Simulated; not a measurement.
Basis-set series for C$_{3}$H$_{8}$OSi, SMILES `C[Si]1(C)CO1`. The species carries charge 0 and has multiplicity 1. The structure was optimised at the PBE0-D4/def2-TZVP level.

| functional | basis | functions | energy (Eh) | HOMO (eV) | LUMO (eV) |
| --- | --- | --- | --- | --- | --- |
| PBE0-D4 | def2-TZVPP | 278 | -483.60947 | -7.11 | 0.71 |
| PBE0-D4 | def2-QZVPP | 538 | -483.63100 | -7.14 | 0.34 |
| ωB97M-V | def2-TZVPP | 278 | -483.84069 | -9.38 | 2.22 |
| ωB97M-V | def2-QZVPP | 538 | -483.86115 | -9.40 | 1.47 |

(1) Give the rows for def2-SVP. (Best estimate.)

Results:

(1) The program gave:
```tsv
functional	basis	functions	energy (Eh)	HOMO (eV)	LUMO (eV)
PBE0-D4	def2-SVP	114	-483.27444	-7.05	1.05
ωB97M-V	def2-SVP	114	-483.49491	-9.30	2.82
```

Positive LUMOs are unbound and depend on the basis.

Wall-clock times of runs on this molecule (13 atoms): PBE0-D4/def2-SVP single point, 1.8 s; PBE0-D4/def2-TZVP vibrational analysis, 5.2 min. They ran on 4 threads of Arm Neoverse N1. The hosts were shared with other jobs. The program was a development build.
